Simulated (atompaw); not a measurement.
# Logarithmic derivatives: S (Z = 16), PAW (atompaw)

S (Z = 16), PAW, made with atompaw 4.2.0.5 (LDA (PW92), scalar-relativistic). Core [Ne], reference 3s2 3p4. Waves: 3s (bound): rc 1.90 bohr; 3s channel at 2.45 Ry: rc 1.90 bohr; 3p (bound): rc 1.90 bohr; 3p channel at -0.05 Ry: rc 1.90 bohr. Local part: bessel scheme, radius 1.80 bohr. Core correction: smooth core density matched at 1.10 bohr. Augmentation charge: besselshape compensation charge, radius 1.65 bohr; PAW radius 1.90 bohr; waves and projectors: custom rrkj vanderbiltortho.

The phase is arctan(r·u′/u) with u = r·R(r), unwrapped; energies in Ry, scanned from -3 to 5 Ry. A pole is an energy at which the radial function vanishes at the test radius. The pseudo phase is shifted by a multiple of π to meet the all-electron one at the reference energy, and phase errors are pseudo minus all-electron; the curves can meet again beyond the range given. Levels narrower than the energy grid can be missing from the lists of poles.

**Question.** For each channel, where are the poles, and over which energies does the pseudopotential scatter like the atom?

**Answer.**

```csv
channel,radius (bohr),reference energy (Ry),"poles, all-electron","poles, pseudo",unbroken range about the reference energy with phases within 0.05 rad,phase error 1 Ry above the reference energy (rad)
s,1.91,-1.27,0.78,0.78,the whole range,-0.000
p,1.91,-0.52,1.94,1.94,the whole range,-0.000
```

Phases in the p channel:

```tsv
E (Ry)	all-electron	pseudo
-3.00	1.174	1.174
-2.52	1.109	1.109
-2.04	1.005	1.005
-1.56	0.817	0.817
-1.08	0.421	0.421
-0.60	-0.326	-0.326
-0.12	-0.952	-0.952
0.36	-1.250	-1.250
0.84	-1.401	-1.401
1.32	-1.492	-1.492
1.80	-1.555	-1.556
2.28	-1.604	-1.605
2.76	-1.646	-1.647
3.24	-1.685	-1.686
3.72	-1.723	-1.726
4.20	-1.765	-1.770
4.68	-1.813	-1.822
```

The atompaw run behind this took 2 s of wall time on one thread (processor not recorded).
